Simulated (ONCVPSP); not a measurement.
## Plane-wave convergence, ONCV potential for curium

* Element: Cm (Z = 96)
* Generator: ONCVPSP 4.0.1
* Type: optimised norm-conserving Vanderbilt (ONCV)
* Functional: PBEsol
* Relativity: fully relativistic
* Frozen core: [Xe] 4f14 5d10
* Valence charge: 18
* Reference configuration: 5f7 6s2 6p6 6d1 7s1.75 7p0.25
* Partial waves: 6s+7s: rc 2.35 bohr, ncon 4, nbas 8, qcut 5.1 1/bohr, 2 projectors; 6p+7p: rc 2.60 bohr, ncon 4, nbas 9, qcut 6.3 1/bohr, 3 projectors, debl 1 Ha; 6d: rc 2.45 bohr, ncon 3, nbas 6, qcut 3.5 1/bohr, 2 projectors, debl 0.8 Ha; 5f: rc 1.65 bohr, ncon 3, nbas 8, qcut 8.4 1/bohr, 2 projectors, debl 1.2 Ha
* Local potential: polynomial inside 1.50 bohr (lpopt 3, dvloc0 2 Ha)
* Core correction: Teter function, fcfact 4.5, rcfact 1.25

Open shells are filled in proportion to 2j + 1.

Question: For each optimised wave give the share of its norm inside rc, the residual kinetic energy above qcut (Ha) and the cutoffs (Ha) for errors of 10, 1, 0.1 and 0.01 mHa per electron.

Answer:

```
               wave  norm inside rc  residual KE  10 mHa  1 mHa  0.1 mHa  0.01 mHa
                 6s           0.977      5.1e-06     6.0    8.9     10.8      12.4
                 7s           0.104      1.2e-05     3.1    8.8     11.1      14.4
           6p j=3/2           0.912      6.3e-09     4.1   10.1     12.9      15.1
           7p j=3/2           0.030      3.4e-09     2.5    4.3     10.8      13.7
p projector 3 j=3/2           0.157      9.1e-08     4.3   11.2     14.3      16.5
           6p j=1/2           0.970      2.8e-09     5.7    7.3      8.8      12.3
           7p j=1/2           0.055      7.4e-09     3.9    5.7      7.5      13.3
p projector 3 j=1/2           0.207      1.4e-07     5.3    7.5     13.7      16.4
           6d j=5/2           0.343      2.0e-04     3.7    5.2      7.1      15.4
d projector 2 j=5/2           0.245      8.6e-04     4.5    6.0      9.3      18.6
           6d j=3/2           0.410      5.5e-04     4.2    5.7     10.3      20.4
d projector 2 j=3/2           0.238      1.7e-03     4.8    6.6     11.1      26.0
           5f j=7/2           0.802      3.4e-04    28.6   33.3     80.3     175.5
f projector 2 j=7/2           0.102      2.9e-04    27.7   32.9     43.8      96.2
           5f j=5/2           0.823      3.9e-04    28.9   33.6     89.3     179.1
f projector 2 j=5/2           0.098      3.2e-04    27.9   33.0     45.3     108.1
```

The occupied waves need 34 Ha and 89 Ha for 1 and 0.1 mHa. Note: no bound ghost flagged; GHOST(+) flagged for s at 101.6 eV, p3/2 at 228.2 eV. 2 of 4 tests not solved or not reliable.

The ONCVPSP run behind this took 11 s on one thread (processor not recorded).
